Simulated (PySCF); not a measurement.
PySCF input for Al(H)2(Cl)(SH2) (AlClH₄S), SMILES S.[Cl][AlH2] (of its parts, which are bonded in the computed structure), neutral, multiplicity 1, TDA-B3LYP/def2-SVPD. Coordinates come from a B3LYP-D3(BJ)/def2-TZVP optimisation.

```python
import numpy as np
from pyscf import gto, scf, dft, tdscf

mol = gto.M(
    atom='''
    Al   -1.05152529    0.30868564    0.00000000
    H    -1.76904250    0.09457299    1.38740091
    H    -1.76904250    0.09457298   -1.38740092
    Cl    0.59301703    1.68637124   -0.00000000
    S     0.30181116   -1.86801752   -0.00000000
    H     1.14882283   -1.49104497    0.97457850
    H     1.14882283   -1.49104497   -0.97457850
    ''',
    basis='def2-SVPD',
    charge=0,
    spin=0,
    symmetry=True,
    max_memory=1600,
    verbose=4,
)
mf = dft.RKS(mol, xc='b3lyp').density_fit(auxbasis='def2-universal-jkfit')
mf.grids.level = 3
mf.conv_tol = 1e-9
mf.max_cycle = 100
mf.kernel()
mf.grids = dft.Grids(mol).set(level=1).build(with_non0tab=True)  # coarser grid for the response kernel
td = tdscf.TDA(mf)
td.singlet = True
td.nstates = 10
td.conv_tol = 1e-4
td.kernel(x0=td.get_init_guess(mf, 15))
td.analyze()
tt = tdscf.TDA(mf)
tt.singlet = False
tt.nstates = 4
tt.conv_tol = 1e-4
tt.kernel(x0=tt.get_init_guess(mf, 9))
tt.analyze(verbose=3)
```

Output:

```
PySCF version 2.14.0

[INPUT] verbose = 4
[INPUT] num. atoms = 7
[INPUT] num. electrons = 50
[INPUT] charge = 0
[INPUT] spin (= nelec alpha-beta = 2S) = 0
[INPUT] symmetry True subgroup None
[INPUT] Mole.unit = angstrom
[INPUT] Symbol           X                Y                Z      unit          X                Y                Z       unit  Magmom
[INPUT]  1 Al    -1.051525290000   0.308685640000   0.000000000000 AA   -1.987094811154   0.583331318186   0.000000000000 Bohr   0.0
[INPUT]  2 H     -1.769042500000   0.094572990000   1.387400910000 AA   -3.343005827716   0.178717049881   2.621807744872 Bohr   0.0
[INPUT]  3 H     -1.769042500000   0.094572980000  -1.387400920000 AA   -3.343005827716   0.178717030984  -2.621807763770 Bohr   0.0
[INPUT]  4 Cl     0.593017030000   1.686371240000   0.000000000000 AA    1.120639773903   3.186779787943   0.000000000000 Bohr   0.0
[INPUT]  5 S      0.301811160000  -1.868017520000   0.000000000000 AA    0.570340433737  -3.530041508689   0.000000000000 Bohr   0.0
[INPUT]  6 H      1.148822830000  -1.491044970000   0.974578500000 AA    2.170960514348  -2.817666632710   1.841686451889 Bohr   0.0
[INPUT]  7 H      1.148822830000  -1.491044970000  -0.974578500000 AA    2.170960514348  -2.817666632710  -1.841686451889 Bohr   0.0

nuclear repulsion = 181.104199526918
point group symmetry = Cs
symmetry origin: [-1.51178089e-09  4.15739748e-09 -3.77945222e-10]
symmetry axis x: [ 1.00000000e+00 -3.99339730e-10  7.08772922e-10]
symmetry axis y: [-3.99339730e-10 -1.00000000e+00 -1.24153861e-10]
symmetry axis z: [-7.08772922e-10 -1.24154151e-10  1.00000000e+00]
num. orbitals of irrep A' = 71
num. orbitals of irrep A" = 39
number of shells = 48
number of NR pGTOs = 172
number of NR cGTOs = 110
basis = def2-SVPD
ecp = {}


[settings echo left out]
init E= -1102.89950139528
HOMO (A') = -0.319128876859792  LUMO (A') = -0.0424992452388873  gap/eV = 7.52748
cycle= 1 E= -1102.98906840006  delta_E= -0.0896  |g|= 0.275  |ddm|= 2.49
HOMO (A") = -0.245129836332175  LUMO (A') = -0.0486125642529025  gap/eV = 5.34751
cycle= 2 E= -1102.99357844468  delta_E= -0.00451  |g|= 0.279  |ddm|= 0.834
HOMO (A") = -0.28019924079298  LUMO (A') = -0.0388619528062226  gap/eV = 6.56712
cycle= 3 E= -1103.01592003692  delta_E= -0.0223  |g|= 0.03  |ddm|= 0.417
HOMO (A") = -0.286610165003521  LUMO (A') = -0.0371074499380821  gap/eV = 6.78931
cycle= 4 E= -1103.01622587623  delta_E= -0.000306  |g|= 0.0095  |ddm|= 0.0548
HOMO (A") = -0.285994198410882  LUMO (A') = -0.0370792486600799  gap/eV = 6.77332
cycle= 5 E= -1103.01625769028  delta_E= -3.18e-05  |g|= 0.00198  |ddm|= 0.0149
HOMO (A") = -0.285901206884996  LUMO (A') = -0.0371266013787031  gap/eV = 6.76950
cycle= 6 E= -1103.01625901017  delta_E= -1.32e-06  |g|= 0.000395  |ddm|= 0.0037
HOMO (A") = -0.285900739368046  LUMO (A') = -0.0371025816324519  gap/eV = 6.77014
cycle= 7 E= -1103.01625905606  delta_E= -4.59e-08  |g|= 0.000109  |ddm|= 0.000734
HOMO (A") = -0.285894705591343  LUMO (A') = -0.0371122855189401  gap/eV = 6.76971
cycle= 8 E= -1103.01625905957  delta_E= -3.5e-09  |g|= 1.79e-05  |ddm|= 0.000197
HOMO (A") = -0.285897310039358  LUMO (A') = -0.0371126760405729  gap/eV = 6.76977
cycle= 9 E= -1103.01625905968  delta_E= -1.18e-10  |g|= 3.7e-06  |ddm|= 3.23e-05
HOMO (A") = -0.285896695596399  LUMO (A') = -0.0371124382877155  gap/eV = 6.76976
Extra cycle  E= -1103.01625905969  delta_E= -1.59e-12  |g|= 3.3e-06  |ddm|= 8.95e-06
converged SCF energy = -1103.01625905969
tot grids = 28872


******** <class 'pyscf.tdscf.rks.TDA'> for <class 'pyscf.df.df_jk.DFSymAdaptedRKS'> ********
nstates = 10 singlet
deg_eia_thresh = 1.000e-03
wfnsym = None
conv_tol = 0.0001
eigh lindep = 1e-12
eigh level_shift = 0
eigh max_cycle = 100


Excitation energies (eV)
[5.97528092 6.05032897 6.31440395 6.4997886  6.62666372 6.97542436
 7.10839605 7.14746453 7.23964639 7.26982685]

** Singlet excitation energies and oscillator strengths **
Excited State   1:   A"      5.97528 eV    207.50 nm  f=0.0010
      25 -> 26       -0.70183
Excited State   2:   A'      6.05033 eV    204.92 nm  f=0.0154
      25 -> 27       -0.69935
Excited State   3:   A"      6.31440 eV    196.35 nm  f=0.0001
      21 -> 27        0.15234
      24 -> 27        0.68209
Excited State   4:   A'      6.49979 eV    190.75 nm  f=0.0612
      24 -> 26       -0.69523
Excited State   5:   A"      6.62666 eV    187.10 nm  f=0.0001
      25 -> 28        0.69679
Excited State   6:   A"      6.97542 eV    177.74 nm  f=0.0236
      23 -> 26       -0.18491
      25 -> 29       -0.64821
      25 -> 30        0.19162
Excited State   7:   A"      7.10840 eV    174.42 nm  f=0.0031
      23 -> 26       -0.67722
      25 -> 29        0.17062
Excited State   8:   A'      7.14746 eV    173.47 nm  f=0.0012
      22 -> 26       -0.10654
      23 -> 27        0.69280
Excited State   9:   A"      7.23965 eV    171.26 nm  f=0.0001
      21 -> 27        0.20024
      22 -> 27       -0.65962
      24 -> 27       -0.11226
Excited State  10:   A'      7.26983 eV    170.55 nm  f=0.0431
      22 -> 26        0.53188
      24 -> 28        0.40878
      24 -> 29        0.19204

** Transition electric dipole moments (AU) **
state          X           Y           Z        Dip. S.      Osc.
  1         0.0000     -0.0000      0.0816      0.0067      0.0010
  2         0.1668     -0.2755      0.0000      0.1037      0.0154
  3        -0.0000      0.0000      0.0267      0.0007      0.0001
  4         0.2415     -0.5712     -0.0000      0.3846      0.0612
  5         0.0000     -0.0000     -0.0262      0.0007      0.0001
  6        -0.0000     -0.0000     -0.3717      0.1382      0.0236
  7        -0.0000      0.0000     -0.1337      0.0179      0.0031
  8         0.0183     -0.0800      0.0000      0.0067      0.0012
  9        -0.0000      0.0000      0.0208      0.0004      0.0001
 10         0.0828     -0.4847     -0.0000      0.2418      0.0431

** Transition velocity dipole moments (imaginary part, AU) **
state          X           Y           Z        Dip. S.      Osc.
  1        -0.0000     -0.0000      0.0183      0.0003      0.0010
  2         0.0181     -0.0347      0.0000      0.0015      0.0046
  3         0.0000      0.0000     -0.0010      0.0000      0.0000
  4         0.0546     -0.1311     -0.0000      0.0202      0.0563
  5        -0.0000     -0.0000     -0.0241      0.0006      0.0016
  6         0.0000      0.0000     -0.0974      0.0095      0.0247
  7        -0.0000      0.0000     -0.0154      0.0002      0.0006
  8        -0.0053     -0.0200      0.0000      0.0004      0.0011
  9         0.0000     -0.0000     -0.0116      0.0001      0.0003
 10         0.0251     -0.0990      0.0000      0.0104      0.0260

** Transition magnetic dipole moments (imaginary part, AU) **
state          X           Y           Z
  1        -0.4482     -0.5866      0.0000
  2         0.0000     -0.0000     -0.2887
  3        -0.2447     -0.0247      0.0000
  4         0.0000     -0.0000      0.0893
  5        -0.9192     -0.0949     -0.0000
  6         0.9625     -0.8182      0.0000
  7         0.3317      0.5541     -0.0000
  8         0.0000     -0.0000     -0.4172
  9         0.1753      0.1498      0.0000
 10        -0.0000     -0.0000     -1.5339


******** <class 'pyscf.tdscf.rks.TDA'> for <class 'pyscf.df.df_jk.DFSymAdaptedRKS'> ********
nstates = 4 triplet
deg_eia_thresh = 1.000e-03
wfnsym = None
conv_tol = 0.0001
eigh lindep = 1e-12
eigh level_shift = 0
eigh max_cycle = 100


Excitation energies (eV)
[5.84576071 5.93086739 6.03683323 6.20156906]

** Triplet excitation energies and oscillator strengths **
Excited State   1:   A"      5.84576 eV    212.09 nm  f=0.0000
Excited State   2:   A'      5.93087 eV    209.05 nm  f=0.0000
Excited State   3:   A"      6.03683 eV    205.38 nm  f=0.0000
Excited State   4:   A'      6.20157 eV    199.92 nm  f=0.0000
```

The calculation finished and met its thresholds.

Cost: about 40 core-seconds (a rough figure).
